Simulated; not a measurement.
Question: Cm89+, configuration [He] 2s2 2p3 (the NIST ground configuration). Method: non-relativistic Kohn-Sham, PBE, spin-polarised, spherical densities, point nucleus; open shells are filled with parallel spins first (spin-orbit coupling, left out, can overturn this in heavy ions); relativity is left out, which matters for an element this heavy; computed with a radial shooting solver on a logarithmic mesh with Libxc functionals. Some entries of the table are withheld. Estimate them.

orbital,occ.,eigenvalue (hartree),<1/r> (bohr^-1)
1s up,1,-4422.034,95.54
1s down,1,-4419.538,95.58
2s up,1,-1053.331,23.35
2s down,1,-1049.285,23.28
2p up,3,(1),23.30
2p down,0,(2),23.26
3s up,0,-457.9778,10.21
3s down,0,-456.8687,10.19
3p up,0,-453.7222,(3)
3p down,0,-452.4471,(4)

Answer: 
(1) 2p up eigenvalue (hartree): -1041.191
(2) 2p down eigenvalue (hartree): -1036.133
(3) 3p up <1/r> (bohr^-1): 10.17
(4) 3p down <1/r> (bohr^-1): 10.16

The calculation behind this took 0.07 s (wall time) on one thread (processor not recorded).
